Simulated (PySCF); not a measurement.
# Finite-field polarisability of Bi⁻ (bismuth, charge -1)

[Xe] 4f14 5d10 6s2 6p4, high-spin 3P determinant. Calculation: PySCF 2.14, in aug-cc-pVDZ-PP with ECP60MDF; scalar relativity through the core potential. Frozen: 5s2 5p6 5d10. Energy changes in a uniform field (μhartree):

```
axis  F (au)        HF       MP2      CCSD   CCSD(T)
   x  0.0015   -97.035   -99.607  -100.833  -101.484
   x   0.003  -388.403  -398.674  -403.588  -406.188
   y  0.0011   -92.680   -92.546   -99.115   -99.875
   y  0.0022  -371.225  -369.654  -396.475  -399.401
```

By symmetry the remaining axis equals x.

Problem. Derive α along x at CCSD(T) from the two fields.

Solution. With ΔE = −αF²/2 − γF⁴/24, α = −(16 ΔE(F) − ΔE(2F))/(6F²) = 90.19 bohr³.

Problem. And the mean polarisability at each level?

Solution. The components xx, yy, zz at CCSD(T) are 90.19, 165.1, 90.19, the third axis being equal by symmetry to one of the two computed. Means: HF 108.5, MP2 110.0, CCSD 114.3, CCSD(T) 115.2 bohr³.

The polarisability of an anion needs two sets of diffuse s and p functions; this basis lacks them, so these values show the method and not the converged property.

Spin-orbit coupling is strong in this species (close to jj coupling), so the high-spin LS determinant is a model state, not a physical level.

A double-zeta set is small for polarisabilities.
